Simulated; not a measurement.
Values are calculated unless marked as measured or tabulated.
Species: neutral mendelevium. Configuration: [Xe] 4f14 5d10 5f13 6p6 7s2 6d2 (not the ground configuration).

Level of theory: non-relativistic Kohn-Sham, revTPSS, spin-unpolarised, spherical densities, point nucleus; meta-GGA in the generalised Kohn-Sham scheme; relativity is left out, which matters for an element this heavy (a radial shooting solver on a logarithmic mesh with Libxc functionals).

Energy parts (eV):
| part | energy |
|---|---|
| total | -871587.97 |
| kinetic | 871426.43 |
| electron-nucleus | -2068316.67 |
| Hartree | 339047.25 |
| exchange-correlation | -13744.97 |

Orbitals (lengths in bohr, moments of r in powers of bohr):
orbital  occ.  eigenvalue (eV)      <r>       <r^4>
1s          2        -122006.2  0.01496   2.247e-07
2s          2        -21559.50  0.06239  0.00003463
2p          6        -20918.03  0.05257  0.00002137
3s          2        -5598.585   0.1542    0.001082
3p          6        -5279.861   0.1459   0.0009300
3d         10        -4688.488   0.1259   0.0005814
4s          2        -1480.196   0.3235     0.01948
4p          6        -1328.168   0.3215     0.01964
4d         10        -1044.654   0.3145     0.01941
4f         14        -647.9222   0.2954     0.01736
5s          2        -325.5712   0.6525      0.3147
5p          6        -263.2939   0.6749      0.3699
5d         10        -152.7203   0.7338      0.5576
6p          6         -27.8827    1.659       14.52
5f         13         -21.2510   0.9767       2.578
6d          2          -4.2917    2.594       126.5
7s          2          -3.9445    4.207       616.6

The highest occupied level is 7s at -3.944 eV. The electron density at the nucleus is 7.46e+05 e/bohr^3. Summed over all electrons, <r^2> = 103.5 bohr^2, which gives a Langevin (diamagnetic) susceptibility term of -82 x 10^-6 cm^3/mol. Virial ratio -V/T = 2.00019.

The run behind this took 0.17 s on one thread (processor not recorded).
